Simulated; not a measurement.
Calculated with an electronic-structure code (gas phase, PBE0-D4/def2-TZVP geometries, no zero-point term in ΔE). CBS: MP2 limit from def2 TZ/QZ plus the TZ coupled-cluster correction, frozen cores. DFT in def2-TZVPP. One conformer a species, not always the lowest.

Reaction (isomerisation): `[SiH3][CH2][AlH][Cl]` → `[CH3][Al]([SiH3])[Cl]`

```json
{"species": "`[SiH3][CH2][AlH][Cl]`", "r2SCANh energy (Eh)": "-1033.83910"}
{"species": "`[CH3][Al]([SiH3])[Cl]`", "r2SCANh energy (Eh)": "-1033.83993"}
```

Task: Work out ΔE.

Result: ΔE = (-1033.83993) − (-1033.83910) = -0.00083 Eh = -2.2 kJ/mol. CCSD(T)/CBS gives +1.9 kJ/mol.

Largest T1 diagnostic among the species: 0.011.

From BLYP to BHLYP (50 % exact exchange), in def2-TZVPP and without D4, ΔE moves by +10.0 kJ/mol. Leaving LDA and LC-ωPBE aside and taking each functional with its dispersion term where it has one, the values, not all of them listed here, spread over 19.0 kJ/mol, from PBE-D4 to ωB97M-V. LDA lies +4.9 kJ/mol from PBE without D4. The D4 term adds +3.2 kJ/mol with B3LYP and +1.5 kJ/mol with PBE0; it sums over pairs of atoms, weighted by their polarisabilities, and B3LYP, whose exchange is more repulsive, gets the larger term.

B3LYP here is the variant with VWN-RPA as its local correlation; programs differ in this.

Wall times of runs on species here (10 atoms): PBE-D4/def2-TZVPP single point (2 runs), 1.6 to 7 s each; LC-wPBE/def2-TZVPP single point, 7 s; PBE0-D4/def2-TZVP relaxation (2 runs), 13 s to 1.9 min each; CCSD(T)/def2-TZVPP single point (2 runs), 37 s to 6.2 min each. They ran on 2 threads of Intel Xeon Platinum 8259CL (where recorded). Some hosts were shared, so the times are rough. The program was a development build.
